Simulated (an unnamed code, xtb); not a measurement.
One start, two levels: C5H11Si (intended: SMILES C=[C][Si](C)(C)C), reference geometry (rough xTB geometry).

```xyz
17

C     -2.0024     1.6990    -1.2021
C     -1.2949     0.8771    -0.5004
Si     0.1069    -0.1342     0.1214
C      0.8306     0.7401     1.6529
C     -0.5641    -1.8569     0.5950
C      1.4815    -0.3649    -1.1962
H     -3.0444     1.9125    -0.9814
H     -1.6234     2.2402    -2.0692
H      1.7385     0.2516     1.9941
H      0.1250     0.7355     2.4775
H      1.0756     1.7748     1.4368
H     -1.3223    -1.7853     1.3686
H     -1.0156    -2.3489    -0.2613
H      0.2257    -2.5034     0.9664
H      1.7670     0.5854    -1.6368
H      2.3739    -0.8109    -0.7657
H      1.1426    -1.0118    -1.9999
```
Charge 0, spin multiplicity 2.

With GFN2-xTB (xtb) the first stationary point (minimum) lies 0.76 kJ/mol below the start; the intended bonds are there; point group Cs.

Problem. What does PBE0/def2-TZVP, unrestricted as run in the unnamed code give from the same start?

Solution. The same connectivity: the first stationary point (minimum) lies 6.72 kJ/mol below the start; the intended bonds are there; point group Cs.
Bonds (Å): C1–C2 1.303, C1–H7 1.092, C1–H8 1.094, C2–Si3 1.832, Si3–C4 1.873, Si3–C5 1.873, Si3–C6 1.878, C4–H9 1.094, C4–H10 1.092, C4–H11 1.093, C5–H12 1.092, C5–H13 1.093, C5–H14 1.094, C6–H15 1.093 (the first ones only); angles (°): C2–C1–H7 122.6, C2–C1–H8 122.3, H7–C1–H8 115.0, C1–C2–Si3 162.4, C2–Si3–C4 108.1, C2–Si3–C5 108.1, C2–Si3–C6 110.3, C4–Si3–C5 110.7, C4–Si3–C6 109.8, C5–Si3–C6 109.8, Si3–C4–H9 110.6, Si3–C4–H10 111.1, Si3–C4–H11 111.0, H9–C4–H10 108.1 (the first ones only). GFN2-xTB: This xTB method has no spin polarisation; the multiplicity only sets the occupations.
PBE0: <S²> = 0.76. Bonds are judged by distance (1.2 times the sum of covalent radii, 1.32 for bridging hydrogen, 1.5 where pieces are held stiffly; atoms across a flat four-ring of two O, N, S or halogen bridges, and doubly bridged s-block atoms, are not joined).
